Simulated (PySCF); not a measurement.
Successive ionisation energies of nobelium

Calculated with PySCF 2.14, two-component X2C-1e (Gaussian nucleus, no Breit or QED terms), each ion in its own even-tempered basis; GMP2 freezes the deep shells of the larger ions and drops the highest virtual spinors; eV.

| ion | configuration | GHF (spin-free) | GHF (screened spin-orbit) | GMP2 (screened spin-orbit) | NIST | kind |
| --- | --- | --- | --- | --- | --- | --- |
| No⁶⁸⁺ | [Ar] 3d10 4s2 4p4 | 5146.2 | 5018.6 | 5019.5 | 5030 ± 50 | theoretical |
| No⁶⁹⁺ | [Ar] 3d10 4s2 4p3 | 5255.3 | 5101.8 | 5102.7 | 5110 ± 50 | theoretical |
| No⁷⁰⁺ | [Ar] 3d10 4s2 4p2 | 5340.9 | 5737.5 | 5739.1 | 5750 ± 60 | theoretical |
| No⁷¹⁺ | [Ar] 3d10 4s2 4p1 | 5423.7 | 5835.6 | 5836.1 | 5850 ± 60 | theoretical |
| No⁷²⁺ | [Ar] 3d10 4s2 | 6073.3 | 6070.5 | 6073.6 | 6110 ± 70 | theoretical |
| No⁷³⁺ | [Ar] 3d10 4s1 | 6179.9 | 6177.1 | 6178.5 | 6210 ± 90 | theoretical |
| No⁷⁴⁺ | [Ar] 3d10 | 9807.8 | 9681.6 | 9683.1 | 9680 ± 90 | theoretical |
| No⁷⁵⁺ | [Ar] 3d9 | 9991.5 | 9867.8 | 9869.3 | 9860 ± 100 | theoretical |
| No⁷⁶⁺ | [Ar] 3d8 | 10189.4 | 10064.2 | 10065.4 | 10060 ± 110 | theoretical |
| No⁷⁷⁺ | [Ar] 3d7 | 10389.0 | 10273.7 | 10273.9 | 10270 ± 120 | theoretical |
| No⁷⁸⁺ | [Ar] 3d6 | 10577.1 | 10473.0 | 10472.8 | 10470 ± 120 | theoretical |
| No⁷⁹⁺ | [Ar] 3d5 | 10838.9 | 10666.5 | 10666.4 | 10660 ± 140 | theoretical |

(1) Where is the largest relative jump?

Results:

(1) From No⁷³⁺ to No⁷⁴⁺: 6178.5 to 9683.1 eV, where the electron removed from [Ar] 3d10 comes from a deeper shell or subshell.
